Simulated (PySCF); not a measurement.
3,4-difluoro-2H-oxete (C3H2F2O), SMILES C1OC(=C1F)F. Atoms are numbered in the order given.

```xyz
8

F      0.9912     1.7423     0.0000
C      0.1575     0.7155     0.0000
C      0.2150    -0.6213     0.0000
F      1.0814    -1.5938     0.0000
O     -1.1311    -0.8875     0.0000
C     -1.3452     0.5744     0.0000
H     -1.8841     0.8760     0.9101
H     -1.8841     0.8760    -0.9101
```
Charge 0, spin multiplicity 1.

Geometry optimised at B3LYP-D3(BJ)/def2-SVP.

All values below come from B3LYP/pcSseg-1 (PySCF).

GIAO shieldings, no solvent; atoms alike by connectivity are averaged. δ = σ(ref) − σ: ¹⁹F against CFCl3 (σ = 161.7 ppm); ¹³C against TMS (σ = 181.3 ppm); ¹⁷O against H2O (σ = 333.8 ppm); ¹H against TMS (σ = 31.68 ppm), references at their B3LYP-D3(BJ)/def2-TZVP geometries, non-relativistic.

Computed chemical shifts:
```csv
nucleus,atoms,count,δ (ppm)
¹⁹F,F4,1,-97.1
¹⁹F,F1,1,-186.6
¹³C,C3,1,147.0
¹³C,C2,1,117.9
¹³C,C6,1,73.6
¹⁷O,O5,1,118.9
¹H,"H7, H8",2,4.95
```
